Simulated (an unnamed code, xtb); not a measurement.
C2H10NPSi: which of two isomers lies lower

Structure a: `CN[Si@H](C)P`, a singlet. Structure b: `CC[Si@H](N)P`, a singlet. Both are isolated molecules in the gas phase, relaxed with PBE-D3(BJ)/def2-SVP, each in the lowest conformer that the search found.

a (Å):

| atom | x (Å) | y (Å) | z (Å) |
| --- | --- | --- | --- |
| C | -0.7515 | 0.7397 | 1.6316 |
| C | 0.7025 | 1.5472 | -1.8689 |
| N | -1.1603 | 0.3474 | 0.2958 |
| P | -1.3718 | -1.0244 | -2.5802 |
| Si | -0.0707 | 0.0336 | -1.0311 |
| H | 0.2422 | 0.3008 | 1.8614 |
| H | -1.4550 | 0.3571 | 2.4037 |
| H | -0.6602 | 1.8431 | 1.7839 |
| H | -2.1208 | 0.6079 | 0.0583 |
| H | 1.0467 | -0.8089 | -0.4655 |
| H | -0.0728 | 2.1858 | -2.3396 |
| H | 1.2497 | 2.1642 | -1.1260 |
| H | 1.4242 | 1.2423 | -2.6551 |
| H | -1.1462 | -2.3359 | -2.0314 |
| H | -0.2954 | -1.1459 | -3.5307 |

b (Å):

```xyz
15

C    -2.4535    1.2015    0.1156
C    -1.8075    1.0689   -1.2705
N    -0.3289   -1.4068   -0.5532
P     1.3036    1.5330   -0.0625
Si   -0.1327    0.1858   -1.2581
H    -2.6532    0.2053    0.5630
H    -3.4241    1.7373    0.0713
H    -1.8007    1.7566    0.8213
H    -1.6646    2.0694   -1.7352
H    -2.4697    0.4994   -1.9586
H     0.3688   -0.0464   -2.6598
H     0.4089   -2.0917   -0.7403
H    -0.5876   -1.4581    0.4370
H     2.4785    0.8455   -0.5361
H     1.3748    2.5256   -1.1072
```

Question: Estimate which is lower in electronic energy at CCSD(T)/def2-SVP + ΔMP2/def2-TZVPP, and by roughly how much.

Answer: The CCSD(T)/def2-SVP + ΔMP2/def2-TZVPP calculation puts structure b lower, by 0.304 eV.

Level by level:

| level | geometry | E(b) − E(a) (eV) | departure from the last row (eV) | job, with rough time for the two |
| --- | --- | --- | --- | --- |
| GFN2-xTB | GFN2-xTB | +0.056 | +0.360 | optimisation |
| HF/STO-3G | GFN2-xTB | −0.012 | +0.292 | single point, 0.9 s |
| r2SCAN-D4/def2-SVP | GFN2-xTB | −0.224 | +0.080 | single point, 6 s |
| PBE-D3(BJ)/def2-SVP | PBE-D3(BJ)/def2-SVP | −0.235 | +0.069 | optimisation, 72 s |
| HF/def2-SVP | PBE-D3(BJ)/def2-SVP | −0.174 | +0.130 | part of the CCSD(T) run |
| MP2/def2-SVP | PBE-D3(BJ)/def2-SVP | −0.272 | +0.032 | part of the CCSD(T) run |
| CCSD(T)/def2-SVP | PBE-D3(BJ)/def2-SVP | −0.247 | +0.056 | single point |
| CCSD(T)/def2-SVP + ΔMP2/def2-TZVPP | PBE-D3(BJ)/def2-SVP | −0.304 |  | single point, 63 s |

As drawn, b has 1 C–C, 1 N–H in place of 1 C–N, 1 C–H.

GFN2-xTB puts the two in the other order. HF/STO-3G finds them nearly level. The largest departure from CCSD(T)/def2-SVP + ΔMP2/def2-TZVPP is that of GFN2-xTB, 0.360 eV. The last row adds to CCSD(T) the change of the MP2 difference between the two basis sets, here −0.056 eV.

With thermal terms from frequencies at re-optimised GFN2-xTB minima (ideal gas, soft modes damped towards free rotors, one conformer each, 298.15 K, 1 atm): the zero-point term adds +0.012 eV; ΔH is −0.296 and ΔG −0.278 eV.

The correlated steps freeze 13 core orbitals. Programs: unnamed code, xtb 6.7.1; the last row on 2 threads of Intel(R) Xeon(R) Processor @ 2.70GHz on a shared host.
